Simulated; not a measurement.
Reaction (isomerisation): `CB(Cl)CBr` → `CCB(Cl)Br`

Isolated molecules relaxed with PBE0-D4/def2-TZVP; ΔE leaves out vibrations. CCSD(T)/CBS is the MP2 limit (def2-TZVPP, def2-QZVPP) plus CCSD(T) − MP2 in def2-TZVPP, frozen cores. Functionals use def2-TZVPP. For Br outer-core shells are correlated without core-valence functions, which leaves a few kJ/mol of doubt a bond. Scalar relativity is left out up to krypton. Each species was taken in one conformer, which may not be the lowest.

(1) Is it downhill or uphill in electronic energy at CCSD(T)/CBS, and by how much? (Best estimate.)

(2) What do these levels give: LDA (SPW92), PBE0-D4, r2SCANh-D4, ωB97M-V, revPBE, BLYP, r2SCANh, CAM-B3LYP, RPA@PBE/def2-TZVPP, HF/def2-SVP, CCSD/def2-SVP, HF/CBS(def2)? (An estimate is asked.)

Largest T1 diagnostic among the species: 0.010.

Answers

(1) The program gave: Downhill: ΔE = -78.0 kJ/mol.

(2) The program gave: LDA (SPW92) -81.3, PBE0-D4 -77.7, r2SCANh-D4 -78.2, ωB97M-V -76.4, revPBE -74.3, BLYP -70.4, r2SCANh -78.4, CAM-B3LYP -76.2, RPA@PBE/def2-TZVPP -73.9, HF/def2-SVP -87.0, CCSD/def2-SVP -93.0, HF/CBS(def2) -76.0 kJ/mol.

From BLYP to BHLYP (50 % exact exchange), in def2-TZVPP and without D4, ΔE moves by −5.5 kJ/mol. Leaving LDA and LC-ωPBE aside and taking each functional with its dispersion term where it has one, the values, not all of them listed here, spread over 11.8 kJ/mol, from PBE-QIDH to BLYP-D4. LDA lies −5.6 kJ/mol from PBE without D4.

Wall-clock times of runs on species here (10 atoms): BLYP-D4/def2-TZVPP single point (2 runs), 2.4 to 2.7 s each; r2SCANh-D4/def2-TZVPP single point (2 runs), 7 to 8 s each; MP2/def2-QZVPP single point (2 runs), 23 to 38 s each; CCSD(T)/def2-TZVPP single point (2 runs), 3.6 to 4.7 min each. They ran on 4 threads of Arm Neoverse V1 (where recorded). Some hosts were shared, and the program was a development build.
